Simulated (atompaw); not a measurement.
# Ta (Z = 73): PAW (atompaw) pseudisation with PBE, scalar-relativistic reference atom.

| Quantity | Value |
| --- | --- |
| Element | tantalum |
| Generator | atompaw 4.2.0.5 |
| Type | PAW |
| Functional | PBE |
| Relativity | scalar-relativistic |
| Frozen core | [Kr] 4d10 4f14 5s2 |
| Valence charge | 11 |
| Reference configuration | 5p6 5d4 6s1 6p0 |
| Partial waves | 6s (bound): rc 2.55 bohr; 6s channel at 3.65 Ry: rc 2.85 bohr; 5p (bound): rc 1.60 bohr; 6p (bound, empty): rc 2.85 bohr; 5d (bound): rc 2.85 bohr; 5d channel at 3.2 Ry: rc 2.85 bohr |
| Local potential | vpsmatchnc scheme with l = 3 at 0 Ry, radius 2.80 bohr |
| Core correction | smooth core density matched at 2.05 bohr |
| Augmentation charge | sinc compensation charge, radius 2.35 bohr; PAW radius 2.85 bohr; waves and projectors: custom polynom gramschmidtortho |

All-electron outer shells of the reference configuration (PBE, scalar-relativistic, ld1.x):

```
shell  level (eV)  outermost node (bohr)  outermost maximum (bohr)
   5s      -71.32                   0.54                      0.98
   5p      -37.84                   0.58                      1.13
   4f      -23.01                      –                      0.44
   6s       -4.96                   1.33                      2.81
   5d       -2.64                   0.65                      1.60
   6p       -1.21                   1.61                      4.09
```

Task: Is a potential produced?

Result: No. atompaw 4.2.0.5 stopped with "atompaw: The overlap operator has at least one negative eigenvalue!": the overlap operator built from these waves and projectors is not positive definite.

The atompaw run behind this lasted 18 s of wall time on one thread (processor not recorded).
